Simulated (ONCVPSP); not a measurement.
# Logarithmic derivatives: Mo (Z = 42), ONCV

ONCVPSP 4.0.1 input, shortened (lines: element, Z, core and valence counts, functional; n l f; lmax; l rc ep ncon nbas qcut; lloc lpopt rc5 dvloc0; l nproj debl; icmod fcfact rcfact), PBE, scalar-relativistic:

```
  Mo 42.00    7    4        4      upf
    1    0    2.00
    2    0    2.00
    2    1    6.00
    3    0    2.00
    3    1    6.00
    3    2   10.00
    4    0    2.00
    4    1    6.00
    4    2    5.00
    5    0    0.75
    5    1    0.25
    2
    0    2.45    0.00    4    7    2.40
    1    1.85    0.00    4    7    6.90
    2    2.05    0.00    3    7    9.00
    4    1    1.55    1.00
    0    1    1.30
    1    2    3.50
    2    2    1.20
    0    0.00    0.00
```

The phase is arctan(r·R′/R) of the radial function R(r), unwrapped; energies in Ha, scanned from -3 to 5 Ha. A pole is an energy at which the radial function vanishes at the test radius. The pseudo phase is shifted by a multiple of π to meet the all-electron one at the reference energy, and phase errors are pseudo minus all-electron; the curves can meet again beyond the range given. Levels narrower than the energy grid can be missing from the lists of poles.

```tsv
channel	radius (bohr)	reference energy (Ha)	poles, all-electron	poles, pseudo	unbroken range about the reference energy with phases within 0.05 rad	phase error 1 Ha above the reference energy (rad)
s	2.49	-0.16	-2.35, 1.64	-1.47, 1.28, 4.26	-1.4 to 1.2	-0.031
p	1.88	-0.05	-0.96	-0.96	the whole range	-0.000
d	2.08	-0.15	0.53	0.53	the whole range	-0.000
```

Note: ghosts flagged at negative energy: s at -40.4 eV; no localised positive-energy state flagged. A true bound ghost makes a file unfit for plane-wave use.

Phases in the s channel:

```tsv
E (Ha)	all-electron	pseudo
-2.98	1.329	1.349
-2.76	1.298	1.336
-2.54	1.196	1.321
-2.32	-1.649	1.302
-2.10	-1.790	1.278
-1.88	-1.836	1.244
-1.66	-1.876	1.181
-1.44	-1.922	-1.795
-1.22	-1.982	-1.973
-1.00	-2.068	-2.071
-0.78	-2.204	-2.212
-0.56	-2.446	-2.455
-0.34	-2.905	-2.909
-0.12	-3.559	-3.560
0.10	-4.041	-4.047
0.32	-4.297	-4.310
0.54	-4.440	-4.460
0.76	-4.530	-4.558
0.98	-4.593	-4.630
1.20	-4.640	-4.691
1.42	-4.679	-4.750
1.64	-4.712	-4.819
1.86	-4.743	-4.920
2.08	-4.773	-5.130
2.30	-4.805	-5.887
2.52	-4.840	-7.163
2.74	-4.884	-7.517
2.96	-4.943	-7.645
3.18	-5.031	-7.712
3.40	-5.185	-7.756
3.62	-5.517	-7.788
3.84	-6.280	-7.814
4.06	-7.046	-7.836
4.28	-7.379	-7.856
4.50	-7.532	-7.875
4.72	-7.617	-7.895
4.94	-7.672	-7.915
```

Timing: the ONCVPSP run behind this took 4.1 s of wall time on one thread (processor not recorded).
